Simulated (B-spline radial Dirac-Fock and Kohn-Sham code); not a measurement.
**Form factor and incoherent scattering function of Am⁺**

System: Am⁺, [Rn] 5f5 6d2 7s1 (an excited configuration).

The computed values come from an atomic code on a B-spline grid: relativistic Hartree-Fock (Dirac-Fock) wave functions, averaged over the configuration. f₀ is the Fourier transform of the spherical electron density, S the Waller-Hartree incoherent function, and s = sin θ/λ.

| s (Å⁻¹) | f₀ | S |
| --- | --- | --- |
| 0 | 94.000 | 0.000 |
| 0.07 | 91.361 | 2.958 |
| 0.08 | 90.640 | 3.644 |
| 0.1 | 89.040 | 5.036 |
| 0.13 | 86.388 | 7.096 |
| 0.16 | 83.594 | 9.091 |
| 0.2 | 79.839 | 11.636 |
| 0.26 | 74.397 | 15.187 |
| 0.32 | 69.371 | 18.490 |
| 0.4 | 63.451 | 22.532 |
| 0.5 | 57.206 | 26.910 |
| 0.63 | 50.507 | 31.871 |
| 0.79 | 43.806 | 37.376 |
| 0.99 | 37.227 | 43.404 |
| 1.24 | 30.919 | 49.542 |
| 1.56 | 24.668 | 55.347 |
| 1.95 | 19.183 | 60.889 |
| 2.45 | 15.136 | 66.868 |
| 3.06 | 12.521 | 72.662 |
| 3.84 | 9.886 | 77.701 |
| 4.81 | 7.194 | 81.682 |
| 6.03 | 5.358 | 84.997 |
| 7.55 | 4.358 | 87.673 |

f₀ starts at the number of electrons, 94, and has fallen to half at s ≈ 0.71 Å⁻¹. The sum of ⟨r²⟩ over the electrons is 79.99 bohr².
